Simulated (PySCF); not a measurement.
Here is a job for PySCF.
```python
from pyscf import gto, scf, dft

mol = gto.M(
    atom='''
P     0.00298876   -0.00086836    0.11361593
H    -0.02221062    1.04462925   -0.84419066
H    -0.02262082   -1.03160389   -0.86004835
''',
    basis='aug-cc-pvdz',
    charge=1,
    verbose=4,
)

mf = dft.RKS(mol)
mf.xc = 'blyp'
mf.disp = 'd4'
mf.kernel()
mf.analyze()
```

Question: What HOMO-LUMO gap does BLYP-D4/aug-cc-pVDZ run with PySCF give?

Answer: 1.77 eV

Question: What HOMO energy does BLYP-D4/aug-cc-pVDZ give?

Answer: -15.50 eV

Question: Estimate the number of basis functions that BLYP-D4/aug-cc-pVDZ returns for this input.

Answer: 45

Question: What total energy does BLYP-D4/aug-cc-pVDZ give?

Answer: -342.1397 Eh

Question: Give the nuclear repulsion energy at the level BLYP-D4/aug-cc-pVDZ.

Answer: 11.4494 Eh
